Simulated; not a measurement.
`N[CH](F)[SnH3]` + H₂ → `[SnH4]` + `NCF`  (hydrogenolysis of the Sn–C bond)

Isolated molecules relaxed with PBE0-D4/def2-TZVP; ΔE leaves out vibrations. CBS: MP2 limit from def2 TZ/QZ plus the TZ coupled-cluster correction, frozen cores. This one scheme is used for every species. Elements past krypton have def2 core potentials. For Sn outer-core shells are correlated without core-valence functions, which leaves a few kJ/mol of doubt a bond. One conformer a species, not always the lowest.

`N[CH](F)[SnH3]`:

Z-matrix (Å, degrees):
```
C
F 1 1.418
Sn 1 2.176 2 107.8
N 1 1.402 2 113.0 3 123.0
H 1 1.092 2 105.1 3 -117.9
H 3 1.709 1 106.8 2 83.1
H 3 1.704 1 110.3 2 -36.8
H 3 1.706 1 109.6 2 -158.0
H 4 1.013 1 113.5 2 62.3
H 4 1.010 1 113.8 2 -64.3
```

H₂:

Cartesian coordinates in Å:
```
H 0.111 -0.332 0.128
H -0.111 0.332 -0.128
```

`[SnH4]`:

Z-matrix (Å, degrees):
```
Sn
H 1 1.704
H 1 1.704 2 109.5
H 1 1.704 2 109.5 3 -120.0
H 1 1.704 2 109.5 3 120.0
```

`NCF`:

Z-matrix (Å, degrees):
```
C
F 1 1.406
N 1 1.402 2 113.7
H 1 1.092 2 106.1 3 121.3
H 1 1.092 2 106.1 3 -121.3
H 3 1.010 1 112.8 2 62.5
H 3 1.010 1 112.8 2 -62.5
```

```
         species  MP2/CBS(def2) energy (Eh)
`N[CH](F)[SnH3]`                 -410.08604
              H₂                   -1.16771
        `[SnH4]`                 -216.36563
           `NCF`                 -194.90719
```

**Question.** Work out ΔE.

**Answer.** ΔE = (-216.36563) + (-194.90719) − (-410.08604) − (-1.16771) = -0.01907 Eh = -50.1 kJ/mol. CCSD(T)/CBS gives -56.5 kJ/mol.

Largest T1 diagnostic among the species: 0.013.

In def2-TZVPP, CCSD(T) changes the Hartree–Fock value by +34.1 kJ/mol (the triples alone add +6.6 kJ/mol) and MP2 changes it by +40.5 kJ/mol. From PBE to PBE0 (25 % exact exchange), in def2-TZVPP and without D4, ΔE moves by −9.1 kJ/mol.

Wall times of runs on species here (2 to 10 atoms): PBE0-D4/def2-TZVPP single point (4 runs), 0.05 to 2.3 s each on 2 to 4 threads; PBE0-D4/def2-TZVP relaxation (4 runs), 0.15 to 28 s each on 2 to 4 threads; CCSD(T)/def2-TZVPP single point (4 runs), 0.1 s to 2.4 min each on 2 to 4 threads; PBE0-D4/def2-TZVP vibrational analysis (3 runs), 0.15 to 32 s each on 2 threads. They ran on AMD EPYC 7R13 or Arm Neoverse V2 (where recorded). Some hosts were shared, and the program was a development build.
